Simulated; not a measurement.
Problem. Rg, configuration [Rn] 5f14 6d10 7s1 (a chosen configuration; the ground configuration is not known). All-electron calculation, Dirac Kohn-Sham, PBE, spin-unpolarised, spherical densities, finite nucleus; Fermi nuclear charge, rms radius 6.05 fm. Program: a radial shooting solver on a logarithmic mesh with Libxc functionals.

Spin-orbit splittings of the eigenvalues, e(l+1/2) - e(l-1/2), with zeta = 2 splitting/(2l+1) and mean radii in bohr:

shell  occ.  splitting (eV)  zeta (eV)  <r> j=l-1/2  <r> j=l+1/2
2p        6           10300       6866      0.03187      0.04508
3p        6            2484       1656       0.1003       0.1239
3d       10           429.5      171.8       0.1056       0.1120
4p        6           704.5      469.7       0.2284       0.2715
4d       10           114.9      45.98       0.2630       0.2745
4f       14           33.67      9.621       0.2539       0.2593
5p        6           199.7      133.2       0.4700       0.5552
5d       10           28.44      11.38       0.5888       0.6146
5f       14               ?          ?       0.7233       0.7411
6p        6           39.92      26.61        1.023        1.266
6d       10           2.724      1.089        1.761        1.944

Estimate the 5f splitting.

Solution. 5.823 eV (zeta = 1.664 eV).

Cost: the run behind this took 0.18 s on one thread (processor not recorded).
